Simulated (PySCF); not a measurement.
**Spinor energies of Rn⁵¹⁺ (radon, charge +51)**

Start: [Ar] 3d10 4s2 4p5; 4p1/2 filled at m_j = -1/2, +1/2; 4p3/2 filled at m_j = -1/2, +1/2, +3/2. Calculated with PySCF 2.14 in an uncontracted even-tempered set (16 s from 7.7 bohr⁻², ratio 2.8; 14 p from 10 bohr⁻², ratio 2.8; 8 d from 18 bohr⁻², ratio 2.8; 4 f from 45 bohr⁻², ratio 3): generalised Hartree-Fock with the X2C-1e Hamiltonian and a Gaussian nucleus; one run each with spin-orbit coupling (SO) switched off, then screened by Boettger's factors.

| spinor shell | electrons | ε, spin-free (eV) | ε, screened SO (eV) | weight of nominal j (screened SO) | rms radius, screened SO (bohr) |
| --- | --- | --- | --- | --- | --- |
| 1s1/2 | 2 | -101741.0 | -101686.4 | 1.000 | 0.0169 |
| 2s1/2 | 2 | -20930.9 | -20912.2 | 1.000 | 0.0682 |
| 2p1/2 | 2 | -18197.0 | -20205.3 | 1.000 | 0.0575 |
| 3s1/2 | 2 | -7156.7 | -7149.3 | 1.000 | 0.172 |
| 3p1/2 | 2 | -6364.7 | -6839.1 | 1.000 | 0.164 |
| 3p3/2 | 4 | -6364.7 | -6179.9 | 1.000 | 0.180 |
| 3d3/2 | 4 | -5615.9 | -5694.8 | 1.000 | 0.156 |
| 3d5/2 | 6 | -5615.9 | -5556.5 | 1.000 | 0.160 |
| 4s1/2 | 2 | -3349.9 | -3347.4 | 1.000 | 0.361 |
| 4p1/2 | 2 | -3064.7 | -3216.6 | 1.000 | 0.352 |
| 4p3/2 | 3 | -3064.7 | -3004.9 | 1.000 | 0.374 |

Question: Where does 2p3/2 lie, and what is the 2p spin-orbit splitting (screened SO)?

Answer: At -17443.3 eV, 2762.0 eV above 2p1/2.

```tsv
quantity	spin-free	screened SO
E (hartree)	-21604.96644	-21660.08605
M_J	3/2	3/2
⟨J²⟩	3.751	3.750
⟨L²⟩	2.000	2.136
⟨S²⟩	0.750	0.886
```

Each row is a mean over spinors that exchange with the open shell spreads, by up to 15.363 eV (4s1/2).

Breit and QED terms are absent; they matter most for the inner s and p1/2 levels.

Densities and radii are taken from the X2C orbitals without a picture-change correction, which distorts them close to the nucleus.

Without spin-orbit coupling the j labels of p, d and f shells carry no meaning; the spin-free column gives the mean over the occupied spinors of each nl shell.
